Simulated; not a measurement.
Values are calculated unless marked as measured or tabulated.
All-electron atom: neutral darmstadtium in [Rn] 5f13 6d10 7s1 (a chosen configuration; the ground configuration is not known).

Code: a radial shooting solver on a logarithmic mesh with Libxc functionals. Model: scalar-relativistic Kohn-Sham, SCAN, spin-polarised, spherical densities, finite nucleus; open shells are filled with parallel spins first (spin-orbit coupling, left out, can overturn this in heavy ions); meta-GGA in the generalised Kohn-Sham scheme; Fermi nuclear charge, rms radius 6.05 fm (estimated from 0.836 A^(1/3) + 0.57 fm).

Energy parts (hartree):
| part | energy |
|---|---|
| total | -44679.0738 |
| kinetic | 58219.2615 |
| electron-nucleus | -118235.7385 |
| Hartree | 15997.1763 |
| exchange-correlation | -659.7731 |

Orbitals (lengths in bohr, moments of r in powers of bohr; r(90%) holds 90 % of the orbital's charge):
orbital  occ.  eigenvalue (hartree)      <r^2>  r(90%)   <1/r>      <r>
1s up       1             -6728.873  0.0001500  0.0193   178.5  0.01015
1s down     1             -6728.872  0.0001500  0.0193   178.5  0.01015
2s up       1             -1359.280   0.002184  0.0674   42.20  0.04260
2s down     1             -1359.279   0.002184  0.0674   42.20  0.04260
2p up       3             -1034.514   0.002232  0.0700   30.61  0.04255
2p down     3             -1034.512   0.002232  0.0700   30.61  0.04255
3s up       1             -363.1648    0.01417   0.164   15.11   0.1110
3s down     1             -363.1578    0.01417   0.164   15.11   0.1110
3p up       3             -276.0853    0.01679   0.180   11.97   0.1201
3p down     3             -276.0765    0.01679   0.180   11.97   0.1201
3d up       5             -220.9504    0.01432   0.171   10.80   0.1108
3d down     5             -220.9417    0.01432   0.171   10.80   0.1108
4s up       1             -103.0019    0.06341   0.339   6.601   0.2370
4s down     1             -102.9953    0.06341   0.339   6.601   0.2370
4p up       3             -74.75874    0.07936   0.381   5.431   0.2644
4p down     3             -74.75331    0.07936   0.381   5.431   0.2644
4d up       5             -53.67484    0.08574   0.402   4.861   0.2732
4d down     5             -53.66790    0.08572   0.402   4.861   0.2732
4f up       7             -33.85255    0.07807   0.396   4.502   0.2601
4f down     7             -33.84141    0.07805   0.396   4.502   0.2601
5s up       1             -26.25888     0.2474   0.661   3.106   0.4706
5s down     1             -26.22365     0.2472   0.661   3.108   0.4704
5p up       3             -16.95283     0.3275   0.764   2.569   0.5406
5p down     3             -16.90922     0.3276   0.764   2.570   0.5405
5d up       5              -9.31304     0.4214   0.878   2.198   0.6102
5d down     5              -9.27091     0.4222   0.879   2.197   0.6107
6s down     1              -4.46825      1.053    1.37   1.400   0.9722
6s up       1              -4.45947      1.048    1.36   1.404   0.9700
5f up       7              -2.29388     0.6394    1.12   1.753   0.7407
5f down     6              -2.25887     0.6428    1.12   1.750   0.7425
6p down     3              -2.03901      1.662    1.74   1.075    1.217
6p up       3              -2.02659      1.658    1.74   1.076    1.216
7s up       1              -0.31330      7.830    3.86  0.4811    2.627
6d up       5              -0.24760      4.175    2.91  0.6940    1.878
6d down     5              -0.23844      4.051    2.86  0.7035    1.852

The highest occupied level is 6d down at -6.488 eV. The spin density at the nucleus is 1262 e/bohr^3 (1s 4, 2s -2, 3s -13, 4s 19, 5s -73, 6s 90, 7s 1237).

Empty levels of this run are not shown, since the potential may be unsettled where no density lies.

Time and hardware: the run behind this took 0.44 s of wall time on one thread (processor not recorded).
